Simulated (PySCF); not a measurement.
A single-point calculation

[Eu(Cp)]2+ (singlet in the valence; each metal's 4f electrons, 6 of them, lie in its core potential, out of spins and levels). PySCF 2.14.0, RKS r2SCAN, Eu lcecp-1-SVP with ECP52, C def2-SVP, H def2-SVP; non-relativistic Hamiltonian with scalar-relativistic core potentials where named; density fitting; no spin-orbit coupling. Purpose: level r2SCAN.

```python
mol = gto.M(atom='''
Eu    -0.00000    -0.00000    -0.62666
C      1.21010    -0.00000     1.61294
C      0.37394     1.15087     1.61294
C     -0.97899     0.71128     1.61294
C     -0.97899    -0.71127     1.61294
C      0.37394    -1.15087     1.61294
H      2.30455    -0.00001     1.65922
H      0.71215     2.19176     1.65922
H     -1.86442     1.35459     1.65922
H     -1.86443    -1.35458     1.65922
H      0.71214    -2.19176     1.65922''',
    basis={'Eu': 'lcecp-1-SVP', 'C': 'def2-SVP', 'H': 'def2-SVP'},
    ecp={'Eu': 'lcecp-1-SVP'},
    charge=2, spin=0)
mf = dft.RKS(mol, xc='R2SCAN')
mf.grids.atom_grid = (75, 302)  # f atoms: unpruned, at least (60, 302)
mf = mf.density_fit()  # fitting sets: Eu AutoAux, C def2-universal-JKFIT, H def2-universal-JKFIT
mf.conv_tol = 1e-08; mf.max_cycle = 55
mf.kernel(dm0)  # dm0: converged density of the relaxed state
mf.nuc_grad_method().kernel()
```

Run from Python with OMP_NUM_THREADS=2; the lines above give its settings. Where DIIS fails, smearing, a level shift and second-order steps follow.
It took 16 s on 2 threads of Arm Neoverse V1, on a shared host, from an already converged density.

Task: Where do the frontier levels lie, over both spins?

Result: HOMO -16.25 eV, LUMO -12.85 eV. The 4f levels lie in the core potential and are missing.

Task: What are the Mulliken charges and spins?

Result: 
| atom | charge (e) | spin (e) |
| --- | --- | --- |
| Eu1 | 1.517 | 0.000 |
| C2 | -0.066 | 0.000 |
| C3 | -0.066 | 0.000 |
| C4 | -0.066 | 0.000 |
| C5 | -0.066 | 0.000 |
| C6 | -0.066 | 0.000 |
| H7 | 0.163 | 0.000 |
| H8 | 0.163 | 0.000 |
| H9 | 0.163 | 0.000 |
| H10 | 0.163 | 0.000 |
| H11 | 0.163 | 0.000 |
The spin of the 4f electrons in the core isn't counted.

Task: What forces act on the atoms (eV/Å)?

Result: 
```
Eu   0.00  0.00 -0.24
C    0.21  0.00  0.05
C    0.06  0.19  0.05
C   -0.17  0.12  0.05
C   -0.17 -0.12  0.05
C    0.06 -0.19  0.05
H    0.04  0.00  0.00
H    0.01  0.03  0.00
H   -0.03  0.02  0.00
H   -0.03 -0.02  0.00
H    0.01 -0.03  0.00
```
Forces carry noise of the integration grid, about 0.01 to 0.03 eV/Å.

The geometry was relaxed with PBE0 (Eu lcecp-1-SVP with ECP52, C def2-SVP, H def2-SVP).

An lcecp potential fixes the number of 4f electrons, so in runs with it no electron can move into or out of that shell.
